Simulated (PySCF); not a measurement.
Members of one family of related compounds. The calculation used TDDFT CAM-B3LYP/def2-SVPD, vertical, gas phase, core orbitals frozen in the response in PySCF. Geometries: PBE0-D3(BJ)/def2-SVP; one conformer of each isolated species. Triplets are in the Tamm–Dancoff approximation. 'Strongest' means the level of largest summed f among the lowest 10 singlets; it needn't be the same kind of state in each. Relativistic effects are left out although some hold elements past zinc.

Question: Rank by computed HOMO–LUMO gap, lowest first.
A. `[GeH3][O]C1[SiH2]C[SiH2]1`
B. `NC(=O)C1[SiH2]C[SiH2]1`
C. `n1(C2[SiH2]C[SiH2]2)cccc1`
D. `CNC1[SiH2]C[SiH2]1`
E. `O=C(C1[SiH2]C[SiH2]1)C(F)(F)F`

Answer: C (7.86 eV), D (8.51 eV), A (8.84 eV), E (9.26 eV), B (9.74 eV).

```
                       SMILES  gap (eV)  first f ≥ 0.01 (nm)  f (strongest)  α (au)  T1 (eV)    S1 mainly
    c1ccn(C2[SiH2]C[SiH2]2)c1      7.86                  227           0.19   127.6     4.27  H-1→L (69%)
           CNC1[SiH2]C[SiH2]1      8.51                  186           0.09    97.4     5.21    H→L (84%)
    [GeH3][O]C1[SiH2]C[SiH2]1      8.84                  190           0.12   110.4     5.29    H→L (92%)
O=C(C1[SiH2]C[SiH2]1)C(F)(F)F      9.26                  200           0.11   100.8     3.96    H→L (57%)
       NC(=O)C1[SiH2]C[SiH2]1      9.74                  178           0.12    97.1     5.54  H→L+2 (57%)
```

H and L stand for HOMO and LUMO.

- `c1ccn(C2[SiH2]C[SiH2]2)c1`: Löwdin shares by element: HOMO carbon 83% or more (atoms not listed hold the other 17%); LUMO silicon 35%, carbon 22% or more (atoms not listed hold the other 43%).
- `CNC1[SiH2]C[SiH2]1`: Löwdin shares by element: HOMO nitrogen 54%, carbon 21% or more, hydrogen 6% or more (atoms not listed hold the other 18%); LUMO silicon 28%, carbon 20% or more (atoms not listed hold the other 52%).
- `[GeH3][O]C1[SiH2]C[SiH2]1`: Löwdin shares by element: HOMO oxygen 32%, carbon 27% or more, silicon 23% (atoms not listed hold the other 18%); LUMO germanium 20%, silicon 18%, carbon 10% or more (atoms not listed hold the other 53%).
- `O=C(C1[SiH2]C[SiH2]1)C(F)(F)F`: Löwdin shares by element: HOMO oxygen 36%, carbon 32% or more (atoms not listed hold the other 32%); LUMO carbon 41% or more, oxygen 28%, silicon 6% or more (atoms not listed hold the other 24%).
- `NC(=O)C1[SiH2]C[SiH2]1`: Löwdin shares by element: HOMO oxygen 68%, carbon 20% or more, nitrogen 6%; LUMO silicon 29%, carbon 20% or more (atoms not listed hold the other 52%).

Timing: 5 timed runs behind this (TDDFT CAM-B3LYP/def2-SVPD; inputs of 16 to 20 atoms) took 1.7 to 22 min of wall time each (median 3.1 min), on one thread of AMD EPYC 9R45 or Arm Neoverse N1 (where recorded). Some hosts were shared, so the times are rough.
